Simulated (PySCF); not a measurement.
Finite-field polarisability of I²⁺ (iodine, charge +2)

[Kr] 4d10 5s2 5p3, high-spin 4S determinant. Calculation: PySCF 2.14, in def2-TZVPPD with the def2 core potential (28 electrons); scalar relativity through the core potential. Frozen: 4s2 4p6 4d10. Energy changes in a uniform field (μhartree):

```csv
axis,F (au),HF,MP2,CCSD,CCSD(T)
x,0.0038,-101.103,-99.289,-99.232,-99.122
x,0.0076,-404.442,-397.189,-396.964,-396.524
```

Question: Derive α along x at CCSD(T) from the two fields.

Answer: With ΔE = −αF²/2 − γF⁴/24, α = −(16 ΔE(F) − ΔE(2F))/(6F²) = 13.73 bohr³.

Question: And the mean polarisability at each level?

Answer: HF 14.00, MP2 13.75, CCSD 13.74, CCSD(T) 13.73 bohr³.
